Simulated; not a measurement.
The numbers below are computed, except where a source is named.
Q: The thorium ion Th4+, [Rn]. Level of theory: non-relativistic Kohn-Sham, PBE, spin-polarised, spherical densities, point nucleus (a radial shooting solver on a logarithmic mesh with Libxc functionals). Every spin shell is full or empty, so the densities are truly spherical. Functionals are evaluated on that one density, not self-consistently. Rank these orbital-free kinetic functionals by their error against the exact value of the orbitals, and give that value: Thomas-Fermi, von Weizsacker, TF + vW/9, TF + vW/5, LC94, APBEK, revAPBEK, Perdew 92, Thakkar, Pearson, LKT, PG1, DePristo-Kress, Ernzerhof.

A: Exact: 24356.2 hartree. From best to worst, with 100 (|E| - |E exact|)/|E exact| (equal figures are ties): LC94 +0.04, APBEK +0.06, DePristo-Kress -0.19, revAPBEK +0.19, Ernzerhof -0.45, Perdew 92 -0.64, TF + vW/9 -0.65, Pearson -0.79, Thakkar -0.80, TF + vW/5 +2.38, Thomas-Fermi -4.43, PG1 +11.87, LKT +15.24, von Weizsacker -65.97.

The run behind this took 0.43 s of wall time on one thread (processor not recorded).
